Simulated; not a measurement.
Coherent X-ray form factor from a spherical all-electron density. All-electron calculation, scalar-relativistic Kohn-Sham, LDA (Slater exchange, VWN5 correlation), spin-polarised, spherical densities, finite nucleus; Fermi nuclear charge, rms radius of each element as measured or else 0.836 A^(1/3) + 0.57 fm. Program: a radial shooting solver on a logarithmic mesh with Libxc functionals.

| sin(theta)/lambda (1/angstrom) | f0 (electrons) |
|---|---|
| 0.05 | 83.977 |
| 0.1 | 81.192 |
| 0.15 | 77.322 |
| 0.2 | 73.072 |
| 0.25 | 68.915 |
| 0.3 | 65.051 |
| 0.4 | 58.244 |
| 0.5 | 52.376 |
| 0.6 | 47.259 |
| 0.8 | 39.039 |
| 1 | 32.838 |
| 1.25 | 26.763 |
| 1.5 | 22.060 |
| 2 | 16.291 |

The species is in the configuration that NIST lists as its ground one. Which atom or ion scatters so?

Answer. The francium ion Fr2+, [Hg] 6p5. Extrapolating in s^2 from the first two rows gives f0(0) = 84.9, near the electron count 85; among species with that count, the fall with angle is slower the higher Z, and the table is that of Z = 87; from so few rows the species is fixed only to a neighbour or two.

The calculation behind this took 0.31 s of wall time on one thread (processor not recorded).
